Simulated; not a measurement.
Molecular dynamics of CH7B2FOSi

The input (input.yaml):

```yaml
crystal:
  periodic: [false, false, false]
  atoms:
    - { symbol: B, position_ang: [-1.804705, -1.774329, 0.332743] }
    - { symbol: O, position_ang: [-0.834656, -0.848601, -0.005674] }
    - { symbol: C, position_ang: [-0.70858, 0.404273, 0.652139] }
    - { symbol: F, position_ang: [0.028649, 0.190852, 1.910912] }
    - { symbol: B, position_ang: [0.394327, 1.357799, 0.054124] }
    - { symbol: Si, position_ang: [1.895652, 0.564774, -1.037783] }
    - { symbol: H, position_ang: [-1.772603, -2.805883, -0.253917] }
    - { symbol: H, position_ang: [-2.622867, -1.490879, 1.158557] }
    - { symbol: H, position_ang: [-1.690634, 0.782127, 0.946407] }
    - { symbol: H, position_ang: [0.327357, 2.512434, 0.346188] }
    - { symbol: H, position_ang: [1.390132, 0.400643, -2.448862] }
    - { symbol: H, position_ang: [2.316569, -0.786284, -0.542977] }
    - { symbol: H, position_ang: [3.101861, 1.458274, -1.097158] }
basis:
  gaussian: { orbitals: "6-31G" }
hamiltonian:
  xc: r2scanh
  dispersion: d4
md:
  timestep: 1.0
  n_steps: 266
  ensemble: nve
  temperature: 1000.0
  initial_velocities: maxwell_boltzmann
  seed: 424361
  masses: [{ species: H, mass: 3.016 }]
scf:
  lower_state_search: "off"
```

Command:

```bash
$ dft run input.yaml --threads 2 --pin off --max-ram 3072MiB --backend cpu --events-out ev --progress --plain --runs-dir out
```

It starts from a relaxed structure.

Output, in part (step lines, the closing report, with atoms numbered from 0):

```
md step     0: t =     0.00 fs  T =  1000.0 K  F+E_penalty+E_count = -15136.26658977 eV  E_kin = 1.421860 eV  conserved = -15134.84472978 eV  (14 SCF iters)
[... lines left out ...]
Total energy: -15135.77306912 eV, -556.2294008948 hartree
Atom 0 at    -2.050191    -1.499934    -0.026760 Å, force    -1.261105     2.225589     1.323973 eV/Å
Atom 1 at    -1.825461    -0.333091     0.775060 Å, force     0.330962    -0.906174    -0.629524 eV/Å
Atom 2 at    -0.581020     0.423760     0.727822 Å, force    -0.343002    -0.727738     1.665279 eV/Å
Atom 3 at     0.418006    -0.311858     1.500614 Å, force    -0.247198    -0.488669     0.385828 eV/Å
Atom 4 at     0.086662     0.652197    -0.624948 Å, force     0.595067     1.604123    -2.730233 eV/Å
Atom 5 at     2.180422     0.714591    -0.707163 Å, force    -0.175002    -0.228946     0.677937 eV/Å
Atom 6 at    -3.135062    -1.998763     0.047278 Å, force     0.290394    -0.006149     0.397515 eV/Å
Atom 7 at    -1.338158    -1.757957    -0.874898 Å, force     1.412097    -0.519283    -0.972830 eV/Å
Atom 8 at    -0.710349     1.332028     1.359922 Å, force    -0.365663    -0.303533    -0.730688 eV/Å
Atom 9 at    -0.559003     1.036886    -1.637865 Å, force     0.506291    -0.654909     1.152382 eV/Å
Atom 10 at     2.758211    -0.661638    -0.615052 Å, force    -0.164753    -0.338565     0.022742 eV/Å
Atom 11 at     2.790485     1.372886     0.532690 Å, force    -0.328113     0.036284    -0.379925 eV/Å
Atom 12 at     2.869821     1.251863    -1.918500 Å, force    -0.249974     0.307969    -0.182455 eV/Å
Dipole moment:    -0.123968     0.204883    -0.268661 e Å
```

The steps, from the saved trajectory:

```csv
time (fs),T (K),potential energy less start (eV),conserved less start (meV/atom)
0,1000,0.000,0.00
8,478,0.750,0.60
16,483,0.743,0.58
24,568,0.622,0.56
32,463,0.771,0.60
40,509,0.703,0.45
48,450,0.790,0.56
56,580,0.603,0.49
64,544,0.653,0.36
72,586,0.594,0.43
80,657,0.493,0.47
88,643,0.513,0.39
96,573,0.614,0.54
104,631,0.530,0.43
112,587,0.594,0.51
120,524,0.685,0.63
128,634,0.525,0.41
136,404,0.856,0.63
144,626,0.539,0.55
152,557,0.638,0.59
160,648,0.506,0.45
168,647,0.507,0.33
176,564,0.625,0.40
184,520,0.691,0.64
192,486,0.738,0.55
200,585,0.594,0.33
208,564,0.626,0.45
216,578,0.605,0.40
224,379,0.891,0.64
232,557,0.636,0.44
240,576,0.608,0.35
248,566,0.624,0.52
256,565,0.625,0.51
264,645,0.508,0.30
```

The run went to its last step. The conserved energy stayed within 0.8 meV per atom of its start (net change 0.31 meV per atom), so the integration is sound. Over the second half the temperature averaged 0.56 of the 1000 K drawn at the start: a run that starts near a minimum puts about half its kinetic energy into the potential. A run of 0.27 ps of so small a system gives no equilibrium averages. Limits of this set-up: no polarisation functions.

The same pairs are bonded in the first frame and the last. Pairs count as bonded within 1.25 times the sum of covalent radii (0.12 Å more for H–H).

Last frame:

```xyz
13
Properties=species:S:1:pos:R:3
B -2.050 -1.500 -0.027
O -1.825 -0.333 0.775
C -0.581 0.424 0.728
F 0.418 -0.312 1.501
B 0.087 0.652 -0.625
Si 2.180 0.715 -0.707
H -3.135 -1.999 0.047
H -1.338 -1.758 -0.875
H -0.710 1.332 1.360
H -0.559 1.037 -1.638
H 2.758 -0.662 -0.615
H 2.791 1.373 0.533
H 2.870 1.252 -1.919
```

The run took 19 min on 2 threads of Arm Neoverse N1, with other jobs on the host, peak memory 0.17 GiB.
